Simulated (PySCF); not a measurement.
H₄Si₂, SMILES [SiH][SiH3] (connectivity only; charge and spin as stated), neutral, multiplicity 1. Atoms are numbered in the order given.

```xyz
6

Si    -0.0036    -1.0603     0.0000
Si    -0.1086     1.3055     0.0000
H      0.7433    -1.5116    -1.2074
H     -1.3269    -1.7367     0.0000
H      0.7433    -1.5116     1.2074
H      1.4115     1.3278     0.0000
```

The structure is a stationary point at ωB97X-D3(BJ)/def2-TZVP. The isomer is the one that the SMILES or the coordinates give; other isomers of the formula were not compared.

Calculation: PBE/def2-TZVPD in PySCF.

ESP charges are fitted to the potential on shells at 1.4 to 2.0 van der Waals radii. Atomic charges (e):

```
atom  meta-Löwdin  ESP fit    IAO
----  -----------  -------  -----
Si1          0.15     0.43   0.23
Si2          0.10    -0.05   0.12
H3          -0.05    -0.10  -0.08
H4          -0.07    -0.15  -0.10
H5          -0.05    -0.10  -0.08
H6          -0.07    -0.03  -0.10
```
